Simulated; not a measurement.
CH3AlOS can be A, `[OH][AlH][CH]=S`, or B, `[AlH2][O]C=S`.

Isolated molecules relaxed with PBE0-D4/def2-TZVP; ΔE leaves out vibrations. CBS: MP2 limit from def2 TZ/QZ plus the TZ coupled-cluster correction, frozen cores. Functionals use def2-TZVPP. B3LYP here is the variant with VWN-RPA as its local correlation; programs differ in this. Each species was taken in one conformer, which may not be the lowest.

Which isomer does CCSD(T)/CBS put lower? Give the gap. (Estimate.)

The calculation gave: A, by 9.6 kcal/mol.

Give E(B) − E(A) in kcal/mol with PBE0-D4, B3LYP-D4, BLYP-D4, LDA (SPW92), ωB97M-V, CCSD(T)/def2-TZVPP, PBE-D4. (Best estimate.)

The program gave: PBE0-D4 5.4, B3LYP-D4 5.3, BLYP-D4 4.7, LDA (SPW92) 2.8, ωB97M-V 7.1, CCSD(T)/def2-TZVPP 8.7, PBE-D4 4.6. None reverses the order clearly.

Does the order hold for the free energy at 298.15 K (harmonic terms from PBE0-D4)? (Best estimate.)

The program gave: Yes: G(B) − G(A) = +8.2 kcal/mol, for one conformer each.

Largest T1 diagnostic: 0.018.

At CCSD(T), def2-SVP lies −5.5 kcal/mol from the extrapolated value and def2-TZVPP −0.9 kcal/mol. From BLYP to BHLYP (50 % exact exchange), in def2-TZVPP and without D4, E(B) − E(A) moves by +1.0 kcal/mol.

Wall times of runs on species here (7 atoms): CCSD(T)/def2-SVP single point (2 runs), 0.8 to 2.2 s each; PBE0-D4/def2-TZVP vibrational analysis (2 runs), 33 to 95 s each. They ran on 2 threads of AMD EPYC 9R45 or Arm Neoverse V1. The hosts were shared, so the times are rough. The program was a development build.
